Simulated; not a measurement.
Reaction (redistribution): `FC(F)(F)[TeH]` + `ClC[SiH2][GeH3]` → `ClC[SiH2][TeH]` + `F[C](F)(F)[GeH3]`

Calculated with an electronic-structure code (gas phase, PBE0-D4/def2-TZVP geometries, no zero-point term in ΔE). CCSD(T)/CBS adds triple-zeta CCSD(T) − MP2 to the extrapolated MP2 energy (def2 sets, frozen cores). Elements past krypton have def2 core potentials. For Ge, Te outer-core shells are correlated without core-valence functions, which leaves a few kJ/mol of doubt a bond. Scalar relativity is left out up to krypton. One conformer a species, not always the lowest.

| species | HF/def2-TZVPP energy (Eh) |
| --- | --- |
| `FC(F)(F)[TeH]` | -603.89884 |
| `ClC[SiH2][GeH3]` | -2865.77723 |
| `ClC[SiH2][TeH]` | -1056.27196 |
| `F[C](F)(F)[GeH3]` | -2413.43656 |

Task: Work out ΔE.

Result: ΔE = (-1056.27196) + (-2413.43656) − (-603.89884) − (-2865.77723) = -0.03245 Eh = -0.88 eV. CCSD(T)/CBS gives -0.75 eV.

Largest T1 diagnostic among the species: 0.012.

In def2-TZVPP, CCSD(T) changes the Hartree–Fock value by +0.15 eV (the triples alone add +0.02 eV) and MP2 changes it by +0.07 eV. From PBE to PBE0 (25 % exact exchange), in def2-TZVPP and without D4, ΔE moves by −0.06 eV.

Wall times of runs on species here (6 to 11 atoms): PBE0-D4/def2-TZVPP single point (4 runs), 0.9 to 4.4 s each; CCSD(T)/def2-TZVPP single point (4 runs), 42 s to 3.8 min each. They ran on 4 threads of Arm Neoverse V1 or Arm Neoverse V2 (where recorded). Some hosts were shared, and the program was a development build.
